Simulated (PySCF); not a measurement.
**A computed series [M(Cp)]2+**

Computed with PySCF 2.14.0, PBE0, def2-SVP on the ligands, density fitting, scalar-relativistic core potentials, no spin-orbit coupling, vacuum. Each member is relaxed from one template within its symmetry. Distances are means of the shortest metal–ligand contacts, charges and spins Mulliken's; removal energies are rigid, with the ligand's formal charge and no counterpoise, so too large; for an anion taken off a cation in vacuum most of it is the attraction of opposite charges, and multiply charged cations can part far more cheaply with an electron moved from ligand to metal. lcecp potentials hold a fixed number of 4f electrons in the core, out of states, spins and gaps. Ligands: Cp cyclopentadienyl.

```json
{"metal": "La", "basis on the metal": "lcecp-1-SVP with ECP46", "point group": "C5v", "M–Cp (Å)": "2.658", "charge on M (e)": "1.59", "removal of one Cp (eV)": "23.49", "strongest infrared band, degenerate modes summed (cm⁻¹)": "3228", "unstable modes (below −25 cm⁻¹)": "0"}
{"metal": "Pr", "basis on the metal": "lcecp-1-SVP with ECP48", "point group": "C5v", "M–Cp (Å)": "2.614", "charge on M (e)": "1.56", "removal of one Cp (eV)": "24.00", "strongest infrared band, degenerate modes summed (cm⁻¹)": "3225", "unstable modes (below −25 cm⁻¹)": "0"}
{"metal": "Sm", "basis on the metal": "lcecp-1-SVP with ECP51", "point group": "C5v", "M–Cp (Å)": "2.562", "charge on M (e)": "1.53", "removal of one Cp (eV)": "24.58", "strongest infrared band, degenerate modes summed (cm⁻¹)": "3223", "unstable modes (below −25 cm⁻¹)": "0"}
{"metal": "Er", "basis on the metal": "lcecp-1-SVP with ECP57", "point group": "C5v", "M–Cp (Å)": "2.475", "charge on M (e)": "1.48", "removal of one Cp (eV)": "25.52", "strongest infrared band, degenerate modes summed (cm⁻¹)": "3221", "unstable modes (below −25 cm⁻¹)": "0"}
{"metal": "Lu", "basis on the metal": "lcecp-1-SVP with ECP60", "point group": "C5v", "M–Cp (Å)": "2.439", "charge on M (e)": "1.44", "removal of one Cp (eV)": "25.91", "strongest infrared band, degenerate modes summed (cm⁻¹)": "3220", "unstable modes (below −25 cm⁻¹)": "0"}
```

(1) What does the calculation give for Tb, lcecp-1-SVP with ECP54?

One start shape was tried for each, so a minimum needn't be the lowest isomer.

## Answers

(1) point group: C5v, M–Cp (Å): 2.518, charge on M (e): 1.51, removal of one Cp (eV): 25.07, strongest infrared band, degenerate modes summed (cm⁻¹): 3222, unstable modes (below −25 cm⁻¹): 0.
```xyz
11

Tb    0.0000    0.0000   -0.5965
C     1.2105    0.0000    1.6116
C     0.3741    1.1513    1.6116
C    -0.9793    0.7115    1.6116
C    -0.9794   -0.7115    1.6116
C     0.3741   -1.1513    1.6116
H     2.3051    0.0000    1.6568
H     0.7123    2.1923    1.6568
H    -1.8649    1.3549    1.6568
H    -1.8649   -1.3549    1.6568
H     0.7123   -2.1923    1.6568
```

Run times: 24 timed runs behind this (inputs of 11 atoms) needed 0.1 s to 2 min of wall time each (median 36 s), on 2 threads of various Arm Neoverse and Intel Xeon processors. The hosts were shared with other jobs.
